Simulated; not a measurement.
`C[Se]B(C)F` + HI → `CB(F)I` + `C[SeH]` at 600 K and 1 bar (ligand exchange at a B–Se bond).

Calculated with an electronic-structure code (gas phase, PBE0-D4/def2-TZVP geometries, no zero-point term in ΔE). CCSD(T)/CBS is the MP2 limit (def2-TZVPP, def2-QZVPP) plus CCSD(T) − MP2 in def2-TZVPP, frozen cores. Elements past krypton have def2 core potentials. For I, Se outer-core shells are correlated without core-valence functions, which leaves a few kJ/mol of doubt a bond. Scalar relativity is left out up to krypton. One conformer a species, not always the lowest.

```csv
species,CCSD(T)/CBS energy (Eh),H − E (kJ/mol),S (J/(mol·K))
`C[Se]B(C)F`,-2605.10413,277.0,462.2
HI,-298.03592,31.6,227.0
`CB(F)I`,-461.98270,158.3,395.0
`C[SeH]`,-2441.15625,149.5,312.9
```

H − E and S are ideal-gas, rigid-rotor, harmonic terms from PBE0-D4/def2-TZVP, for one conformer and one mirror image of each species. 1 Eh = 2625.50 kJ/mol, R = 8.31446 J/(mol·K).

By hand: ΔE, ΔH, ΔS and ΔG.

ΔE = (-461.98270) + (-2441.15625) − (-2605.10413) − (-298.03592) = 0.00110 Eh = 2.9 kJ/mol. Δ(H − E) = 158.3 + 149.5 − 277.0 − 31.6 = -0.8, so ΔH = 2.1 kJ/mol. ΔS = 395.0 + 312.9 − 462.2 − 227.0 = 18.7 J/(mol·K). ΔG = 2.1 − 600 × (18.7)/1000 = -9.1 kJ/mol.

By hand: the equilibrium constant, and the temperature at which ΔG would vanish if ΔH and ΔS stayed fixed.

log₁₀ K = −ΔG/(RT ln 10) = 0.8. ΔG = 0 at ΔH/ΔS = 112 K, though so small a ΔH makes that figure unsure.

TΔS isn't small against ΔH here. A doubt of 5 kJ/mol in ΔE shifts log₁₀ K by 0.4 here. Other conformers and mirror images would add mixing entropy, several J/(mol·K) or more a flexible species. Modes under 60 cm⁻¹, often nearly free rotors, make the harmonic entropy too high. These are equilibria of isolated gas molecules and say nothing of rates. Largest T1 diagnostic: 0.011 (customary marks: 0.02 for closed shells, 0.045 for open ones).

Wall-clock times of runs on species here (2 to 11 atoms): PBE0-D4/def2-TZVPP single point (4 runs), 0.35 to 6 s each on 2 to 4 threads; CCSD(T)/def2-TZVPP single point (4 runs), 0.8 s to 8.1 min each on 2 to 4 threads, plus one NVIDIA H100 GPU for one of the runs; PBE0-D4/def2-TZVP relaxation (4 runs), 2 s to 2.2 min each on 2 to 4 threads; PBE0-D4/def2-TZVP vibrational analysis (4 runs), 3.6 s to 5.4 min each on 2 to 4 threads. The processor wasn't recorded. Some GPUs were shared with other jobs. The program was a development build.
